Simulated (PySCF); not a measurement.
# A survey of 33S NMR shifts

Theoretical values (PySCF 2.14): σ from GIAO-PBE0/pcSseg-1, GFN2-xTB structure. Relativity neglected, one conformer, isolated molecule, equivalent nuclei averaged.

Shieldings were converted by a linear fit to measured shifts: 33S (scatter 33.3 ppm rms vs sulfate, solution or neat liquid). A few per cent of atoms miss by over 2 rms, more outside the fitted compound classes.

**Question.** Give the 33S shifts of `FCc1ncsn1`, `FCc1ncns1`, `O[Si]1(CO[SiH3])SCCS1`, `S=[PH2]c1ccsc1`, `O[Si@@]1(O[SiH3])CSCCS1`, `O[Si]1(OC[SiH3])SCCS1`.

**Answer.** 
| compound | environment | δ (ppm) |
| --- | --- | --- |
| FCc1ncsn1 | aromatic ring sulfur | 102 |
| FCc1ncns1 | aromatic ring sulfur | 87 |
| O[Si]1(CO[SiH3])SCCS1 | sulfur bonded to C, Si, in a 5-membered ring (×2) | -389 |
| [S:1]=[PH2:2][c:3]1[cH:4][cH:5][s:6][cH:7]1 | S6: aromatic ring sulfur | -86 |
| [S:1]=[PH2:2][c:3]1[cH:4][cH:5][s:6][cH:7]1 | S1: sulfur bonded to P | -586 |
| [OH:1][Si@@:2]1([O:3][SiH3:4])[CH2:5][S:6][CH2:7][CH2:8][S:9]1 | S6: sulfide sulfur | -327 |
| [OH:1][Si@@:2]1([O:3][SiH3:4])[CH2:5][S:6][CH2:7][CH2:8][S:9]1 | S9: sulfur bonded to C, Si, in a 6-membered ring | -386 |
| O[Si]1(OC[SiH3])SCCS1 | sulfur bonded to C, Si, in a 5-membered ring (×2) | -400 |

**Question.** Order these by 33S shift, lowest first.
A. NC(N)=S
B. FCc1ncsn1
C. CSC[SiH2]F

**Answer.** C (-408 ppm, sulfide sulfur), A (-222 ppm, thione sulfur), B (102 ppm, aromatic ring sulfur).

Timing: 9 timed runs behind this (PBE0/pcSseg-1 NMR shielding; inputs of 8 to 19 atoms) took 5.5 to 58 s of wall time each (median 21 s), on one thread of various AMD EPYC, Arm Neoverse and Intel Xeon processors (where recorded). Some hosts were shared, so the times are rough.
